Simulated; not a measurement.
Two isomers of CH6SSeSi: A = `S[SiH2]C[SeH]`, B = `C[SiH](S)[SeH]`.

Calculated with an electronic-structure code (gas phase, PBE0-D4/def2-TZVP geometries, no zero-point term in ΔE). CCSD(T)/CBS is the MP2 limit (def2-TZVPP, def2-QZVPP) plus CCSD(T) − MP2 in def2-TZVPP, frozen cores. Functionals use def2-TZVPP. B3LYP here is the variant with VWN-RPA as its local correlation; programs differ in this. For Se outer-core shells are correlated without core-valence functions, which leaves a few kJ/mol of doubt a bond. Scalar relativity is left out up to krypton. Each species was taken in one conformer, which may not be the lowest.

Q: Which isomer does CCSD(T)/CBS put lower? Give the gap. (Estimate.)

A: The calculation gave: B, by 28.9 kcal/mol.

Q: Give E(B) − E(A) in kcal/mol with r2SCAN-D4, ωB97M-V, B2PLYP, PBE-D4, B3LYP, PBE0-D4, HF/def2-TZVPP. (Estimate.)

A: Computed: r2SCAN-D4 -30.0, ωB97M-V -29.0, B2PLYP -28.3, PBE-D4 -29.1, B3LYP -28.0, PBE0-D4 -29.7, HF/def2-TZVPP -28.2. None reverses the order clearly.

Largest T1 diagnostic: 0.010.

Wall-clock times of runs on species here (10 atoms): PBE-D4/def2-TZVPP single point (2 runs), 2.8 to 2.9 s each; CCSD(T)/def2-TZVPP single point (2 runs), 2.8 to 3 min each. They ran on 4 threads of Arm Neoverse V1. The hosts were shared, and the program was a development build.
